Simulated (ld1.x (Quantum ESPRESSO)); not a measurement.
curium: variants of one TM potential

Base potential:

* Element: Cm
* Generator: ld1.x (Quantum ESPRESSO) 7.5
* Type: norm-conserving Troullier–Martins (Kleinman–Bylander form)
* Functional: PBEsol
* Relativity: scalar-relativistic
* Frozen core: [Xe] 4f14 5d10
* Valence charge: 18
* Reference configuration: 5f7 6s2 6p6 6d1 7s2 7p0
* Partial waves: 6s (bound): rc 1.30 bohr; 6p (bound): rc 2.65 bohr; 6d (bound): rc 2.45 bohr; 5f (bound): rc 1.35 bohr
* Local potential: all-electron potential smoothed inside 2.65 bohr (lloc = -2)
* Core correction: a·sin(br)/r model core inside 1.35 bohr

Occupied shells without a wave of their own: 7s. They enter only through the test configuration that unscreens the potential, and ld1.x also counts them in the model core charge.

Cutoffs, loose and tight: the cutoffs (Ry, on a coarse ladder) from which the occupation-weighted sum of valence levels, in a spherical-Bessel basis at the reference potential, stays within 10 and 1 mRy of its value at 400 Ry. They do not see the model core or the augmentation charge, which bear on the density cutoff. Test errors are all-electron minus pseudo excitation energies from the reference, over the configurations 5f7 6s2 6p6 6d1 7s1 7p0; 5f7 6s2 6p6 6d1 7s0 7p0; 5f7 6s2 6p6 6d0 7s0 7p0; 5f7 6s2 6p6 6d1 7s1 7p1; 5f7 6s2 6p6 6d2 7s0 7p0; 5f7 6s1 6p6 6d1 7s2 7p0; 5f7 6s2 6p6 6d1 7s0 7p1. A dash means not determined; rows that change the core or the reference have their own tests. The largest error is taken over the tests solved by every variant that gives reliable tests at all: 5f7 6s1 6p6 6d1 7s2 7p0; 5f7 6s2 6p6 6d0 7s0 7p0; 5f7 6s2 6p6 6d1 7s0 7p0; 5f7 6s2 6p6 6d1 7s1 7p0; 5f7 6s2 6p6 6d2 7s0 7p0.

With those shells counted twice in exchange and correlation these files are broken, and their errors move erratically; no question is asked of them.

| change | outcome | cutoff, loose | cutoff, tight | bound ghosts | largest test error (meV) |
| --- | --- | --- | --- | --- | --- |
| base | generated, misses its reference levels by 0.21 eV | 140 Ry | 160 Ry | none | +250 |
| type TM semilocal; local potential the d channel | generated | 140 Ry | 160 Ry | none | -1358 |
| wave 5f (bound): rc 1.35 bohr becomes 5f (bound): rc 1.18 bohr | generated, misses its reference levels by 0.21 eV | 160 Ry | 180 Ry | none | +250 |
| all radii but the core radius scaled by about 0.91 (s 1.18, p 2.42, d 2.24, f 1.24 bohr); local potential all-electron potential smoothed inside 2.42 bohr (lloc = -2) | generated, misses its reference levels by 0.40 eV | 160 Ry | 260 Ry | none | -2934 |
| wave 6s (bound): rc 1.30 bohr becomes 6s (bound): rc 1.78 bohr | generated | 140 Ry | 160 Ry | none | -581 |
| functional PBE | generated, misses its reference levels by 0.22 eV | 140 Ry | 160 Ry | none | +302 |
| core correction a·sin(br)/r model core inside 0.78 bohr | generated, misses its reference levels by 0.21 eV | 140 Ry | 160 Ry | none | +249 |

Time and hardware: 7 timed runs behind this took 2.7 to 4 s of wall time each (median 2.8 s), on one thread (processor not recorded).
